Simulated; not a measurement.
Reactions of CH3FGeO (`[F][GeH]1[CH2][O]1`).

Isolated molecules relaxed with PBE0-D4/def2-TZVP; ΔE leaves out vibrations. CCSD(T)/CBS is the MP2 limit (def2-TZVPP, def2-QZVPP) plus CCSD(T) − MP2 in def2-TZVPP, frozen cores. This one scheme is used for every species. For Ge outer-core shells are correlated without core-valence functions, which leaves a few kJ/mol of doubt a bond. Scalar relativity is left out up to krypton. Each species was taken in one conformer, which may not be the lowest.

Order these by ΔE at CCSD(T)/CBS, lowest first. (Best estimate.)
A. `[F][GeH]1[CH2][O]1` + HCl → `[Cl][GeH]1[CH2][O]1` + H–F
B. `[F][GeH]1[CH2][O]1` + `CF` → `F[CH2][GeH]1[CH2][O]1` + H–F
C. `[F][GeH]1[CH2][O]1` → `C[O][Ge][F]`
D. `[F][GeH]1[CH2][O]1` + `CC(C)[SiH2]Cl` → `Cl[SiH2][GeH]1[CH2][O]1` + `CC(C)F`

C (-1.84 eV), A (-0.22 eV), B (+0.76 eV), D (+0.89 eV).

Largest T1 diagnostic: 0.015, for `C[O][Ge][F]`.

Wall-clock times of runs on species here: PBE0-D4/def2-TZVP vibrational analysis (9 runs), 1.2 s to 3.6 min each. They ran on 2 to 4 threads of various AMD EPYC and Arm Neoverse processors (where recorded). Some shared hosts; development build.
